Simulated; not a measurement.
`C[CH2][In]([F])[SH]` + HBr → `[F][In]([SH])[Br]` + `CC` at 500 K and 1 bar (ligand exchange at the In–C bond).

Calculated with an electronic-structure code (gas phase, PBE0-D4/def2-TZVP geometries, no zero-point term in ΔE). CBS: MP2 limit from def2 TZ/QZ plus the TZ coupled-cluster correction, frozen cores. This one scheme is used for every species. def2 core potentials past Kr. For Br, In outer-core shells are correlated without core-valence functions, which leaves a few kJ/mol of doubt a bond. Scalar relativity is left out up to krypton. One conformer a species, not always the lowest.

```json
{"species": "`C[CH2][In]([F])[SH]`", "CCSD(T)/CBS energy (Eh)": "-767.16812", "H − E (kJ/mol)": "251.6", "S (J/(mol·K))": "473.6"}
{"species": "HBr", "CCSD(T)/CBS energy (Eh)": "-2573.91920", "H − E (kJ/mol)": "30.5", "S (J/(mol·K))": "213.7"}
{"species": "`[F][In]([SH])[Br]`", "CCSD(T)/CBS energy (Eh)": "-3261.42177", "H − E (kJ/mol)": "69.2", "S (J/(mol·K))": "414.0"}
{"species": "`CC`", "CCSD(T)/CBS energy (Eh)": "-79.71954", "H − E (kJ/mol)": "220.5", "S (J/(mol·K))": "259.9"}
```

H − E and S are ideal-gas, rigid-rotor, harmonic terms from PBE0-D4/def2-TZVP, for one conformer and one mirror image of each species. 1 Eh = 2625.50 kJ/mol, R = 8.31446 J/(mol·K).

By hand: ΔE, ΔH, ΔS and ΔG.

ΔE = (-3261.42177) + (-79.71954) − (-767.16812) − (-2573.91920) = -0.05399 Eh = -141.8 kJ/mol. Δ(H − E) = 69.2 + 220.5 − 251.6 − 30.5 = 7.6, so ΔH = -134.2 kJ/mol. ΔS = 414.0 + 259.9 − 473.6 − 213.7 = -13.4 J/(mol·K). ΔG = -134.2 − 500 × (-13.4)/1000 = -127.5 kJ/mol.

By hand: the equilibrium constant, and the temperature at which ΔG would vanish if ΔH and ΔS stayed fixed.

log₁₀ K = −ΔG/(RT ln 10) = 13.3. ΔG = 0 at ΔH/ΔS = 10015 K, far beyond where these terms or the molecules hold.

The number of gas molecules stays the same, so ΔS is small and ΔH decides. A doubt of 5 kJ/mol in ΔE shifts log₁₀ K by 0.5 here. Other conformers and mirror images would add mixing entropy, several J/(mol·K) or more a flexible species. Modes under 60 cm⁻¹, often nearly free rotors, make the harmonic entropy too high. These are equilibria of isolated gas molecules and say nothing of rates. Largest T1 diagnostic: 0.014 (customary marks: 0.02 for closed shells, 0.045 for open ones).

Wall times of runs on species here (2 to 11 atoms): PBE0-D4/def2-TZVP relaxation (4 runs), 2.5 s to 4.1 min each; PBE0-D4/def2-TZVP vibrational analysis (4 runs), 3.5 s to 6.2 min each. They ran on 2 to 4 threads of AMD EPYC 7R13 (where recorded). Some hosts were shared, and the program was a development build.
